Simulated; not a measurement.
System: sum formula Ga2H4Cl2 (charge 0, singlet). SMILES: [Cl][GaH2].[Cl][GaH2]
Geometry from a B3LYP-D3(BJ)/def2-TZVP optimisation:
```xyz
8

Ga     1.6909    -0.0060     0.0038
Ga    -1.6909     0.0060    -0.0038
Cl     0.0060     1.6875     0.0019
H      2.2956    -0.0098     1.4327
H      2.3020    -0.0066    -1.4224
Cl    -0.0060    -1.6875    -0.0019
H     -2.3020     0.0066     1.4224
H     -2.2956     0.0098    -1.4327
```

Parts of the frozen-core correlation energy in 6-31G (hartree). Frozen orbitals: 38; correlated occupied orbitals by spin: 12 and 12; virtual: 42 and 42. No spin-orbit coupling. Non-relativistic.

| term | value |
|---|---|
| reference (HF) | -4767.20164 |
| MP2 opposite-spin | ___ |
| MP2 same-spin | ___ |
| CCSD correlation | ___ |
| (T) | -0.00360 |
| T1 diagnostic | 0.010 |
| largest doubles amplitude | 0.029 |

### Question
Some entries are withheld; supply them.

### Answer

- MP2 opposite-spin, value: -0.13200
- MP2 same-spin, value: -0.02812
- CCSD correlation, value: -0.19585
